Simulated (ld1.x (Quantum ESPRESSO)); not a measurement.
## Ge (Z = 32): PAW pseudisation with PBE, scalar-relativistic reference atom.

| Item | Value |
| --- | --- |
| Element | germanium (Ge) |
| Generator | ld1.x (Quantum ESPRESSO) 7.5 |
| Type | PAW |
| Functional | PBE |
| Relativity | scalar-relativistic |
| Frozen core | [Ar] 3d10 |
| Valence charge | 4 |
| Reference configuration | 4s1.5 4p2.5 |
| Partial waves | 4s (bound): rcut 1.25, rcutus 1.65 bohr; 4s channel at -0.25 Ry: rcut 1.25, rcutus 1.65 bohr; 4p (bound): rcut 2.20, rcutus 2.55 bohr; 4p channel at 2 Ry: rcut 2.20, rcutus 2.55 bohr; 4d channel at -0.2 Ry: rcut 1.85, rcutus 2.00 bohr; 4d channel at 1.1 Ry: rcut 1.85, rcutus 2.00 bohr |
| Local potential | all-electron potential smoothed inside 1.70 bohr (lloc = -1) |
| Core correction | a·sin(br)/r model core, default radius (ld1.x builds one for every PAW set, though the input has nlcc=.false.) |
| Augmentation charge | BESSEL, radius 1.40 bohr |

All-electron outer shells of the reference configuration (PBE, scalar-relativistic, ld1.x):

```json
{"shell": "3p", "level (eV)": "-116.53", "outermost node (bohr)": "0.23", "outermost maximum (bohr)": "0.54"}
{"shell": "3d", "level (eV)": "-30.20", "outermost node (bohr)": "–", "outermost maximum (bohr)": "0.50"}
{"shell": "4s", "level (eV)": "-12.22", "outermost node (bohr)": "0.77", "outermost maximum (bohr)": "1.73"}
{"shell": "4p", "level (eV)": "-4.25", "outermost node (bohr)": "0.82", "outermost maximum (bohr)": "2.19"}
```

Question: Does this generation succeed?

Answer: No. ld1.x (Quantum ESPRESSO) 7.5 stopped with "new_paw_hamiltonian: negative rho": the spherical valence density built from the smooth waves and the augmentation charge turned negative at some radius.

Timing: the calculation behind this lasted 0.16 s of wall time on one thread (processor not recorded).
